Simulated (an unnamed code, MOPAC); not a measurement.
Si29H34(Cl)2 nanodot, groups spread as far apart as possible, neutral singlet in the gas phase. 

Cartesian coordinates (Å):
```xyz
65

Si     0.0000     0.0000    -0.0281
Si    -1.3452    -1.3452     1.3522
Si    -1.3631     1.3631    -1.3760
Si     1.3631    -1.3631    -1.3760
Si     1.3452     1.3452     1.3522
Si    -2.6938    -2.6938    -0.0247
Si    -2.7225    -0.0027    -2.7375
Si    -2.7245     0.0007     2.7102
Si    -2.7214     2.7215    -0.0061
Si    -0.0028    -2.7225    -2.7375
Si     0.0006    -2.7245     2.7101
Si     0.0027     2.7225    -2.7376
Si    -0.0006     2.7245     2.7101
Si     2.7214    -2.7215    -0.0061
Si     2.7225     0.0027    -2.7376
Si     2.7245    -0.0007     2.7101
Si     2.6938     2.6938    -0.0247
Si    -4.0854    -1.4664    -1.4770
Si    -4.0845     1.4640     1.4548
Si    -1.4665    -4.0854    -1.4770
Si    -1.4699    -1.4699    -4.0971
Si    -1.4685     1.4686     4.0681
Si    -1.4640     4.0845     1.4548
Si     1.4640    -4.0845     1.4548
Si     1.4685    -1.4685     4.0681
Si     1.4699     1.4699    -4.0971
Si     1.4665     4.0854    -1.4770
Si     4.0845    -1.4640     1.4548
Si     4.0854     1.4664    -1.4770
H     -3.5965     0.8766    -3.6028
H     -3.5789    -0.9005     3.5698
H     -3.5859     3.5860    -0.8955
H      0.8765    -3.5965    -3.6028
H     -0.9005    -3.5789     3.5698
H     -0.8766     3.5965    -3.6028
H      0.9005     3.5789     3.5698
H      3.5859    -3.5860    -0.8955
H      3.5965    -0.8766    -3.6028
H      3.5789     0.9005     3.5698
H     -4.7099    -2.4547    -2.4319
H     -5.1894    -0.7607    -0.7430
H     -5.1911     0.7469     0.7331
H     -4.7151     2.4362     2.4232
H     -2.4547    -4.7098    -2.4319
H     -0.7607    -5.1894    -0.7430
H     -2.4420    -2.4420    -4.7222
H     -0.7531    -0.7530    -5.2074
H     -2.4403     2.4404     4.6946
H     -0.7522     0.7523     5.1792
H     -2.4362     4.7151     2.4232
H     -0.7468     5.1912     0.7330
H      0.7468    -5.1912     0.7330
H      2.4362    -4.7151     2.4232
H      0.7523    -0.7522     5.1792
H      2.4404    -2.4404     4.6946
H      0.7530     0.7530    -5.2074
H      2.4420     2.4419    -4.7222
H      0.7607     5.1894    -0.7431
H      2.4547     4.7098    -2.4320
H      4.7151    -2.4362     2.4231
H      5.1911    -0.7469     0.7330
H      5.1894     0.7607    -0.7431
H      4.7098     2.4546    -2.4320
Cl    -3.8861    -3.8861     1.2521
Cl     3.8861     3.8861     1.2520
```
Charge 0, spin multiplicity 1.

All levels are single points at this geometry (PBE-D3(BJ)/def2-SVP); Pople sets use spherical d functions. Orbital energies aren't observables, and empty levels follow the basis.

```csv
level,HOMO (eV),LUMO (eV),gap (eV),dipole (D),"vertical IE, Delta-SCF (eV)"
PBE-D3(BJ)/def2-SVP in the unnamed code,-6.20,-2.65,3.55,1.16,7.58
PBE0-D3(BJ)/def2-SVP in the unnamed code,-7.20,-2.04,5.16,1.36,–
AM1 in MOPAC,-9.73,-2.05,7.69,1.47,–
PM3 in MOPAC,-8.50,-2.93,5.57,1.72,–
PM6 in MOPAC,-8.44,-2.79,5.66,1.55,–
PM7 in MOPAC,-9.55,-1.08,8.47,2.63,–
```

The unnamed code is a program for electronic structure.
